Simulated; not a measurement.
Reactions of CH₇FO₂Si₂ (`CO[SiH2][SiH](O)F`).

Gas-phase electronic energies from the program, PBE0-D4/def2-TZVP geometries. CCSD(T)/CBS is the MP2 limit (def2-TZVPP, def2-QZVPP) plus CCSD(T) − MP2 in def2-TZVPP, frozen cores. This one scheme is used for every species. Functionals use def2-TZVPP. Open shells (•) are unrestricted, without spin–orbit coupling. For Ge outer-core shells are correlated without core-valence functions, which leaves a few kJ/mol of doubt a bond. Scalar relativity is left out up to krypton. Each species was taken in one conformer, which may not be the lowest.

```csv
reaction,r2SCAN-D4 (kJ/mol),CCSD(T)/CBS(def2) (kJ/mol)
`CO[SiH2][SiH](O)F` + `[OH][GeH3]` → `CO[SiH2][O][GeH3]` + `O[SiH2]F`,-140,-146
`CO[SiH2][SiH](O)F` + `O[SiH](O)O` → `CO[SiH2]O[SiH](O)O` + `O[SiH2]F`,-148,-154
`CO[SiH2][SiH](O)F` + `C[NH][GeH3]` → `C[N]([GeH3])[SiH](O)F` + `CO[SiH3]`,-103,-108
`CO[SiH2][SiH](O)F` + `F[SiH](F)S` → `CO[SiH2]S[SiH](F)F` + `O[SiH2]F`,-93,-95
`CO[SiH2][SiH](O)F` + CH₃OH → `CO[SiH](O)F` + `CO[SiH3]`,-139,-141
`CO[SiH2][SiH](O)F` + `[OH][AlH][Cl]` → `C[O][AlH][Cl]` + `O[SiH2][SiH](O)F`,1,4
`CO[SiH2][SiH](O)F` + `O[SiH](Cl)[GeH3]` → `CO[SiH](Cl)[GeH3]` + `O[SiH2][SiH](O)F`,4,4
`CO[SiH2][SiH](O)F` + H–F → `O[SiH](F)[SiH2]F` + CH₃OH,-40,-34
`CO[SiH2][SiH](O)F` → `C[O]`• + `O[SiH](F)[SiH2]`•,423,470
`CO[SiH2][SiH](O)F` + CH₃OH → `CO[SiH2]OC` + `O[SiH2]F`,-129,-133
```

Largest T1 diagnostic: 0.019, for `C[O]`•.

Wall times of runs on species here (2 to 15 atoms): PBE0-D4/def2-TZVPP single point (23 runs), 0.15 to 13 s each on 2 to 4 threads, plus one NVIDIA H100 GPU for 5 of the runs; PBE0-D4/def2-TZVP vibrational analysis (16 runs), 1.2 s to 3.4 min each on 2 to 4 threads. They ran on various AMD EPYC, Arm Neoverse and Intel Xeon processors (where recorded). Some hosts and some GPUs were shared, so the times are rough. The program was a development build.
